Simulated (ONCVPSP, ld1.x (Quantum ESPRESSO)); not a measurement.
**Pseudopotentials across the periodic table**

Generated with ld1.x 7.5 (TM, RRKJ, ultrasoft, PAW), atompaw 4.2 or ONCVPSP 4.0.1. The cutoff is in Ry: for ld1.x and atompaw files where the sum of valence levels is converged to 10 mRy in a Bessel basis, for ONCV files where the hardest occupied wave has 1 mHa per electron of residual kinetic energy. The error is the largest all-electron minus pseudo excitation energy over each file’s own four to seven test configurations (ionisations up to +4, promotions, holes and added fractions of an electron), all of which were solved. The labels leave out finer settings (local radius, basis sizes, second energies), which also bear on the numbers. Spin-polarised tests are not counted. The rows are a selection from randomly drawn settings: files with unsolved tests, undetermined cutoffs or missed reference levels are left out.

A true bound ghost makes a file unfit for plane-wave use even where its test errors are small: the radial tests pick states by their node count and pass the ghost by.

```csv
element,potential,cutoff (Ry),largest error (meV),bound ghosts
Br,"ONCV, PBE, scalar-relativistic, rc 0.95/0.75/0.75 (spd), local smoothed, core correction yes, reference 3s2 3p6 3d10 4s1.75 4p5.25, qcut 16.2/19.9/21.2, projectors 2/2/1",387,+26,none
Sn,"PAW, PBE, scalar-relativistic, rc 2.25/2.55/1.35 (spd), local smoothed, core correction yes, reference 4d10 5s1.5 5p2.5",90,-15,none
Cs,"ONCV, PBE, fully relativistic, rc 1.95/2.80/4.00 (spd), local smoothed, core correction yes, reference 5s2 5p6 5d1, qcut 3.4/4.1/2.4, projectors 2/2/2",74,+1.4,s
Ce,"ONCV, PBE, fully relativistic, rc 1.95/2.45/3.35/1.40 (spdf), local smoothed, core correction yes, reference 4f1 5s2 5p6 5d1 6s2, qcut 5.3/4.8/5.6/12.3, projectors 2/1/3/3",126,-5.2,none
```

(1) Fill in the row for Ag: TM, PBE, scalar-relativistic, rc 1.25/1.35/1.85 (spd), local smoothed, core correction yes, reference 4s2 4p6 4d10 5s0 5p0.

(2) Fill in the row for No: ONCV, PBE, fully relativistic, rc 2.10/1.95/3.30/3.35 (spdf), local smoothed, core correction no, reference 6s2 6p6 6d1 7s1.5, qcut 6.5/8.9/4.5/3.7, projectors 2/3/2/2.

(3) Fill in the row for Cs: ONCV, PBE, fully relativistic, rc 4.00/2.35/3.80 (spd), local smoothed, core correction yes, reference 5p6 6s0.5, qcut 1.5/3.9/2.6, projectors 2/1/1.

Results:

(1) cutoff 100 Ry, largest error -188 meV, bound ghosts: none.

(2) cutoff 43 Ry, largest error +48 meV, bound ghosts: none.

(3) cutoff 28 Ry, largest error -111 meV, bound ghosts: s.

Run times: 7 timed runs behind this needed 2.4 to 10 s of wall time each (median 4.9 s), on one thread (processor not recorded).
